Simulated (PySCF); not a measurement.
## Computed vibrations of [Pb(NC)3]+

[Pb(NC)3]+ (singlet). PySCF 2.14.0, RKS PBE0, Pb def2-SVP with ECP60, N def2-SVP, C def2-SVP; non-relativistic Hamiltonian with scalar-relativistic core potentials where named; density fitting; no spin-orbit coupling. Central differences of gradients.

```xyz
7

Pb    0.0000    0.0000    0.0000
N     2.0839    0.0000    0.0000
C     3.2776    0.0000    0.0000
N    -1.0420    1.8047    0.0000
C    -1.6388    2.8385    0.0000
N    -1.0420   -1.8047    0.0000
C    -1.6388   -2.8385    0.0000
```

Run from Python with OMP_NUM_THREADS=2. Where DIIS fails, smearing, a level shift and second-order steps follow.
It took 36 s on 2 threads of Arm Neoverse V1 (shared host).

What are the harmonic wavenumbers and infrared intensities?

Modes are labelled in D3h; negative numbers are unstable modes, those under 60 cm⁻¹ near the noise; a finer grid moves soft modes by up to 10 cm⁻¹.
```csv
cm⁻¹,km/mol,symmetry
48,3.1,a2''
56,1.6,e'
56,1.6,e'
138,0.0,a2'
141,0.0,e''
141,0.0,e''
169,26.6,a2''
187,31.2,e'
187,31.2,e'
323,0.0,a1'
439,9.8,e'
439,9.8,e'
2072,0.0,a1'
2083,431.4,e'
2083,431.4,e'
```

Is this a minimum?

Yes, within the noise of the softest modes. Ideal gas at 298.15 K and 1 bar: S = 422.0 J/(mol K), Cp = 124.0 J/(mol K), H − H(0 K) = 28.8 kJ/mol (rigid rotor, harmonic modes, spin degeneracy alone; the modes under 60 cm⁻¹ make these uncertain).
